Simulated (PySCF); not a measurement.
In(F)3(AsH3) (AsF3H3In), SMILES [AsH3].[F][In]([F])[F] (of its parts, which are bonded in the computed structure), neutral, multiplicity 1.

Geometry optimised at B3LYP-D3(BJ)/def2-SVP. The structure was generated by enumeration; whether it is a known compound was not checked. The def2 effective core potentials stand for the cores of In; spin–orbit coupling is left out.

Two levels are set side by side: PBE/def2-TZVP (PySCF) and B3LYP/def2-TZVP (PySCF). Same geometry, gas phase. Differences are taken from unrounded values.

```tsv
quantity	B3LYP
orbital gap (eV)	6.79
highest occupied level (eV)	-9.40
lowest empty level (eV)	-2.62
dipole moment (D)	5.88
mean polarisability (bohr³)	62.5
```

What does PBE give, and how far is it from B3LYP? (The exact figures need the calculation; the answer reports its results.)


```
quantity                       PBE  PBE minus B3LYP
---------------------------  -----  ---------------
orbital gap (eV)              4.95            -1.84
highest occupied level (eV)  -8.12             1.29
lowest empty level (eV)      -3.17            -0.55
dipole moment (D)             5.79            -0.09
mean polarisability (bohr³)   66.0              3.4
```

PBE's occupied levels lie high since its potential decays too fast outside the molecule; exact exchange lowers them and widens the gap. PBE's more diffuse valence density responds more strongly to a field. Differences between two approximate levels are no errors against the true value.

Rough cost on one machine, each run with all the roots and properties that it gave: B3LYP against PBE within a factor of 2.
